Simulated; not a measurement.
Values are calculated unless marked as measured or tabulated.
Dispersion coefficients C6 (hartree bohr^6) between ground-configuration atoms and ions, from the Casimir-Polder integral (3/pi) of alpha_A(iw) alpha_B(iw). Code: a radial shooting solver on a logarithmic mesh with Libxc functionals. Model: scalar-relativistic Kohn-Sham, PBE, spin-unpolarised, spherical densities, finite nucleus; Fermi nuclear charge, rms radius of each element as measured or else 0.836 A^(1/3) + 0.57 fm. Response by self-consistent Sternheimer equations with the Hartree and adiabatic LDA kernel, the relativistic mass of each level held fixed and spin-orbit coupling left out. For heavy and open-shell atoms this level of theory can miss by tens of per cent.

| C6 | La3+ | Dy | Pd+ | Db | Rf2+ | C | K | Mn |
|---|---|---|---|---|---|---|---|---|
| La3+ | 49.10 |  |  |  |  |  |  |  |
| Dy | 227.0 | 2293 |  |  |  |  |  |  |
| Pd+ | 60.30 | 324.2 | 76.11 |  |  |  |  |  |
| Db | 189.8 | 1510 | 258.4 | 1068 |  |  |  |  |
| Rf2+ | 102.3 | 653.7 | 133.6 | 495.2 | 244.5 |  |  |  |
| C | 48.83 | 332.9 | 64.89 | 249.0 | 120.6 | 60.55 |  |  |
| K | 215.2 | 2744 | 320.3 | 1682 | 673.1 | 346.1 | 3687 |  |
| Mn | 130.4 | 1137 | 181.6 | 786.9 | 356.3 | 180.7 | 1278 | 586.3 |

Static polarisabilities (bohr^3): La3+ ([Xe]) 7.696, Dy ([Xe] 4f10 6s2) 154.3, Pd+ ([Kr] 4d9) 12.43, Db ([Rn] 5f14 6d3 7s2) 84.82, Rf2+ ([Rn] 5f14 7s2) 28.19, C ([He] 2s2 2p2) 14.73, K ([Ar] 4s1) 280.5, Mn ([Ar] 3d5 4s2) 62.86. The combination rule 2 Ca Cb / ((alpha_b/alpha_a) Ca + (alpha_a/alpha_b) Cb) gives 354.8 for Rf2+-Mn, against 356.3 from the integral.

Cost: 8 timed runs behind this took 0.31 to 2.9 s of wall time each (median 1.2 s), on one thread (processor not recorded).
